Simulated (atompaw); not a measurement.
# Pseudopotential generation for arsenic: PAW (atompaw), PBE, scalar-relativistic.

| Item | Value |
| --- | --- |
| Element | As |
| Generator | atompaw 4.2.0.5 |
| Type | PAW |
| Functional | PBE |
| Relativity | scalar-relativistic |
| Frozen core | [Ar] 3d10 |
| Valence charge | 5 |
| Reference configuration | 4s2 4p2 (charge +1) |
| Partial waves | 4s (bound): rc 1.65 bohr; 4s channel at -1.35 Ry: rc 1.65 bohr; 4p (bound): rc 2.30 bohr; 4p channel at -0.2 Ry: rc 2.30 bohr |
| Local potential | ultrasoft scheme with l = 2 at 0.5 Ry, radius 1.75 bohr |
| Core correction | smooth core density matched at 1.30 bohr |
| Augmentation charge | gaussian compensation charge, radius 1.70 bohr; PAW radius 2.30 bohr; waves and projectors: custom polynom gramschmidtortho |

Does this generation succeed?

No. atompaw 4.2.0.5 stopped with "atompaw: The overlap operator has at least one negative eigenvalue!": the overlap operator built from these waves and projectors is not positive definite.

Time and hardware: the atompaw run behind this lasted 2.3 s of wall time on one thread (processor not recorded).
